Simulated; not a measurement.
Relaxation of Si(OMe)4 (intended: SMILES CO[Si](OC)(OC)OC; reference geometry (rough xTB geometry); pre-relaxed with GFN2-xTB). Method: PBE0/def2-SVP, restricted.

Input:
```yaml
crystal:
  periodic: [false, false, false]
  atoms:
    - { symbol: C, position_ang: [1.562551, -1.435017, -1.703757] }
    - { symbol: O, position_ang: [0.333954, -1.172019, -1.074247] }
    - { symbol: Si, position_ang: [-0.000014, 0.000048, 0.000026] }
    - { symbol: O, position_ang: [-1.488379, -0.327234, 0.563028] }
    - { symbol: C, position_ang: [-1.991271, -1.56807, 0.989978] }
    - { symbol: O, position_ang: [1.219325, -0.0235, 1.073354] }
    - { symbol: C, position_ang: [1.484095, 0.907687, 2.092043] }
    - { symbol: O, position_ang: [-0.065025, 1.52298, -0.561833] }
    - { symbol: C, position_ang: [-1.055341, 2.09537, -1.378238] }
    - { symbol: H, position_ang: [2.359067, -1.524298, -0.964564] }
    - { symbol: H, position_ang: [1.815803, -0.633333, -2.400742] }
    - { symbol: H, position_ang: [1.455761, -2.373571, -2.24872] }
    - { symbol: H, position_ang: [-3.059898, -1.443321, 1.168166] }
    - { symbol: H, position_ang: [-1.500281, -1.883979, 1.91288] }
    - { symbol: H, position_ang: [-1.829337, -2.329082, 0.226125] }
    - { symbol: H, position_ang: [1.513452, 1.919366, 1.68652] }
    - { symbol: H, position_ang: [0.714524, 0.859392, 2.865368] }
    - { symbol: H, position_ang: [2.452796, 0.653024, 2.523346] }
    - { symbol: H, position_ang: [-1.029187, 1.656589, -2.377938] }
    - { symbol: H, position_ang: [-2.044443, 1.934756, -0.948456] }
    - { symbol: H, position_ang: [-0.848111, 3.16413, -1.442136] }
basis:
  gaussian: { orbitals: def2-SVP }
hamiltonian:
  xc: pbe0
magnetization:
  spin_polarized: false
relax:
  f_tol: 0.004
  max_steps: 150
  escape_saddle: false
```

Output:

```
[...]
integrals: 0.27 GiB planned
2045 factors; integrals over basis functions are off by at most 3.4e-4 eV
mean field: 1.51 GiB planned
mean field -20384.09015928 eV, -749.1014965210 hartree, gradient 2.2e-5 eV, S^2 0.000000; 0 other end points of the search recorded, 0 dependent functions left out
the calculation of the forces begins
reference -20384.09019683 eV, -749.1014979010 hartree; 41, 41 occupied and 149, 149 virtual orbitals, 2045 factors
relax step   6: F+E_penalty+E_count = -20384.09015928 eV  Δ(F+E_penalty+E_count) = -2.211e-4 eV  max|allowed force component| = 9.219e-3 eV/Å  Δτ_max = 0.0106 Å  (22 SCF iters, accepted)
these checks for a lower state are left out or cut short: starts, cluster_reference, orbital_swaps, neighbouring_geometries, increment
integrals: 0.27 GiB planned
2045 factors; integrals over basis functions are off by at most 3.4e-4 eV
mean field: 1.50 GiB planned
mean field -20384.09041812 eV, -749.1015060333 hartree, gradient 1.0e-5 eV, S^2 0.000000; 0 other end points of the search recorded, 0 dependent functions left out
the calculation of the forces begins
reference -20384.09045569 eV, -749.1015074138 hartree; 41, 41 occupied and 149, 149 virtual orbitals, 2045 factors
relax step   7: F+E_penalty+E_count = -20384.09041812 eV  Δ(F+E_penalty+E_count) = -2.588e-4 eV  max|allowed force component| = 2.017e-2 eV/Å  Δτ_max = 0.0230 Å  (29 SCF iters, accepted)
these checks for a lower state are left out or cut short: starts, cluster_reference, orbital_swaps, neighbouring_geometries, increment
integrals: 0.27 GiB planned
2045 factors; integrals over basis functions are off by at most 3.4e-4 eV
mean field: 1.48 GiB planned
mean field evaluation 64: about -20384.0908 eV, gradient 1.0e-5 eV
mean field -20384.09082480 eV, -749.1015209783 hartree, gradient 1.0e-5 eV, S^2 0.000000; 0 other end points of the search recorded, 0 dependent functions left out
the calculation of the forces begins
reference -20384.09086239 eV, -749.1015223597 hartree; 41, 41 occupied and 149, 149 virtual orbitals, 2045 factors
relax step   8: F+E_penalty+E_count = -20384.09082480 eV  Δ(F+E_penalty+E_count) = -4.067e-4 eV  max|allowed force component| = 4.051e-2 eV/Å  Δτ_max = 0.0505 Å  (28 SCF iters, accepted)
these checks for a lower state are left out or cut short: starts, cluster_reference, orbital_swaps, neighbouring_geometries, increment
integrals: 0.27 GiB planned
2045 factors; integrals over basis functions are off by at most 3.5e-4 eV
mean field: 1.48 GiB planned
mean field -20384.09110129 eV, -749.1015311391 hartree, gradient 1.0e-5 eV, S^2 0.000000; 0 other end points of the search recorded, 0 dependent functions left out
the calculation of the forces begins
reference -20384.09113890 eV, -749.1015325213 hartree; 41, 41 occupied and 149, 149 virtual orbitals, 2045 factors
relax step   9: F+E_penalty+E_count = -20384.09110129 eV  Δ(F+E_penalty+E_count) = -2.765e-4 eV  max|allowed force component| = 3.883e-2 eV/Å  Δτ_max = 0.0500 Å  (28 SCF iters, accepted)
these checks for a lower state are left out or cut short: starts, cluster_reference, orbital_swaps, neighbouring_geometries, increment
integrals: 0.27 GiB planned
2045 factors; integrals over basis functions are off by at most 3.5e-4 eV
mean field: 1.47 GiB planned
mean field -20384.09132434 eV, -749.1015393363 hartree, gradient 7.9e-6 eV, S^2 0.000000; 0 other end points of the search recorded, 0 dependent functions left out
the calculation of the forces begins
reference -20384.09136194 eV, -749.1015407180 hartree; 41, 41 occupied and 149, 149 virtual orbitals, 2045 factors
relax step  10: F+E_penalty+E_count = -20384.09132434 eV  Δ(F+E_penalty+E_count) = -2.231e-4 eV  max|allowed force component| = 1.967e-2 eV/Å  Δτ_max = 0.0076 Å  (23 SCF iters, accepted)
these checks for a lower state are left out or cut short: starts, cluster_reference, orbital_swaps, neighbouring_geometries, increment
integrals: 0.27 GiB planned
2045 factors; integrals over basis functions are off by at most 3.5e-4 eV
mean field: 1.47 GiB planned
mean field -20384.09147507 eV, -749.1015448754 hartree, gradient 1.0e-5 eV, S^2 0.000000; 0 other end points of the search recorded, 0 dependent functions left out
the calculation of the forces begins
reference -20384.09151266 eV, -749.1015462566 hartree; 41, 41 occupied and 149, 149 virtual orbitals, 2045 factors
relax step  11: F+E_penalty+E_count = -20384.09147507 eV  Δ(F+E_penalty+E_count) = -1.507e-4 eV  max|allowed force component| = 7.582e-3 eV/Å  Δτ_max = 0.0153 Å  (28 SCF iters, accepted)
these checks for a lower state are left out or cut short: starts, cluster_reference, orbital_swaps, neighbouring_geometries, increment
integrals: 0.27 GiB planned
2045 factors; integrals over basis functions are off by at most 3.5e-4 eV
mean field: 1.48 GiB planned
mean field -20384.09150620 eV, -749.1015460195 hartree, gradient 1.0e-5 eV, S^2 0.000000; 0 other end points of the search recorded, 0 dependent functions left out
the calculation of the forces begins
reference -20384.09154379 eV, -749.1015474007 hartree; 41, 41 occupied and 149, 149 virtual orbitals, 2045 factors
relax step  12: F+E_penalty+E_count = -20384.09150620 eV  Δ(F+E_penalty+E_count) = -3.113e-5 eV  max|allowed force component| = 2.269e-3 eV/Å  Δτ_max = 0.0149 Å  (29 SCF iters, accepted)
these checks for a lower state are left out or cut short: starts, cluster_reference, orbital_swaps, neighbouring_geometries, increment
integrals: 0.27 GiB planned
2045 factors; integrals over basis functions are off by at most 3.5e-4 eV
mean field: 1.48 GiB planned
mean field evaluation 96: about -20384.0915 eV, gradient 1.6e-5 eV
mean field -20384.09151233 eV, -749.1015462447 hartree, gradient 1.6e-5 eV, S^2 0.000000; 0 other end points of the search recorded, 0 dependent functions left out
the calculation of the forces begins
reference -20384.09154991 eV, -749.1015476255 hartree; 41, 41 occupied and 149, 149 virtual orbitals, 2045 factors
relax step  13: F+E_penalty+E_count = -20384.09151233 eV  Δ(F+E_penalty+E_count) = -6.128e-6 eV  max|allowed force component| = 1.837e-3 eV/Å  Δτ_max = 0.0099 Å  (21 SCF iters, accepted)
integrals: 0.27 GiB planned
2045 factors; integrals over basis functions are off by at most 3.5e-4 eV
mean field: 1.48 GiB planned
mean field -20384.09151233 eV, -749.1015462447 hartree, gradient 1.6e-5 eV, S^2 0.000000; 1 other end points of the search recorded, 0 dependent functions left out
the calculation of the forces begins
reference -20384.09154991 eV, -749.1015476255 hartree; 41, 41 occupied and 149, 149 virtual orbitals, 2045 factors
Total energy: -20384.09154991 eV, -749.1015476255 hartree
Atom 0 at     1.563691    -1.486291    -1.651714 Å, force     0.000131     0.000652    -0.000572 eV/Å
Atom 1 at     0.309470    -1.173384    -1.107190 Å, force    -0.001713    -0.000662     0.000441 eV/Å
Atom 2 at    -0.000005    -0.000014     0.000117 Å, force     0.000020     0.000023    -0.000025 eV/Å
Atom 3 at    -1.500887    -0.303943     0.594847 Å, force    -0.000393     0.001837    -0.000482 eV/Å
Atom 4 at    -2.020371    -1.564940     0.922822 Å, force     0.000317    -0.000279     0.000756 eV/Å
Atom 5 at     1.222596    -0.058227     1.095818 Å, force     0.000675    -0.001482    -0.001061 eV/Å
Atom 6 at     1.532547     0.929826     2.041968 Å, force    -0.000579    -0.000076     0.000640 eV/Å
Atom 7 at    -0.031250     1.535479    -0.582996 Å, force     0.001510     0.000266     0.001121 eV/Å
Atom 8 at    -1.075874     2.121400    -1.313064 Å, force     0.000048    -0.000288    -0.000787 eV/Å
Atom 9 at     2.351716    -1.498840    -0.879941 Å, force    -0.000295    -0.000099    -0.001416 eV/Å
Atom 10 at     1.855644    -0.762865    -2.433276 Å, force     0.000902    -0.001235     0.000676 eV/Å
Atom 11 at     1.510301    -2.483983    -2.113933 Å, force     0.000883     0.000780     0.000268 eV/Å
Atom 12 at    -3.115900    -1.487928     0.998801 Å, force     0.000865    -0.000940    -0.000040 eV/Å
Atom 13 at    -1.634549    -1.919413     1.894887 Å, force    -0.000974    -0.000777    -0.001185 eV/Å
Atom 14 at    -1.773893    -2.319308     0.156700 Å, force    -0.000587     0.000264     0.001366 eV/Å
Atom 15 at     1.483831     1.941773     1.605676 Å, force     0.000154    -0.000786     0.001220 eV/Å
Atom 16 at     0.844917     0.891161     2.905154 Å, force     0.001192     0.001134    -0.000387 eV/Å
Atom 17 at     2.554609     0.757119     2.412709 Å, force    -0.000842     0.000902     0.000100 eV/Å
Atom 18 at    -1.066139     1.790893    -2.366671 Å, force    -0.001140     0.000932     0.000834 eV/Å
Atom 19 at    -2.061539     1.876600    -0.882601 Å, force     0.000720     0.000620    -0.001117 eV/Å
Atom 20 at    -0.948871     3.214801    -1.297908 Å, force    -0.000894    -0.000786    -0.000349 eV/Å
Dipole moment:     0.000034     0.000019    -0.000126 e Å
```

Vibrations at the relaxed geometry, end of the output:

```
Atom 15 at     1.483831     1.941773     1.605676 Å, force     0.000102    -0.000762     0.001219 eV/Å
Atom 16 at     0.844917     0.891161     2.905154 Å, force     0.001120     0.001140    -0.000495 eV/Å
Atom 17 at     2.554609     0.757119     2.412709 Å, force    -0.000845     0.000890     0.000086 eV/Å
Atom 18 at    -1.066139     1.790893    -2.366671 Å, force    -0.001158     0.000843     0.000877 eV/Å
Atom 19 at    -2.061539     1.876600    -0.882601 Å, force     0.000693     0.000582    -0.001150 eV/Å
Atom 20 at    -0.948871     3.214801    -1.297908 Å, force    -0.000888    -0.000792    -0.000340 eV/Å
Dipole moment:     0.000031     0.000019    -0.000126 e Å
Vibrations: 42.60 56.65 73.85 73.91 77.00 81.32 81.95 81.96 113.56 157.86 157.90 216.62 263.97 318.31 403.31 412.88 412.89 641.45 832.80 870.40 870.42 1176.00 1177.07 1177.08 1181.06 1182.20 1183.93 1183.93 1184.66 1222.67 1231.16 1231.17 1243.45 1466.03 1468.70 1468.70 1472.21 1477.43 1477.99 1478.00 1478.45 1481.03 1481.48 1481.48 1481.67 3027.83 3027.83 3027.97 3030.61 3114.29 3114.31 3114.83 3115.15 3141.11 3141.31 3141.31 3141.45 cm⁻¹, zero-point energy 4.678367 eV
```

Outcome: the intended bonds are there; minimum. Bonds are judged by distance (1.2 times the sum of covalent radii, 1.32 for bridging hydrogen, 1.5 where pieces are held stiffly; atoms across a flat four-ring of two O, N, S or halogen bridges, and doubly bridged s-block atoms, are not joined).
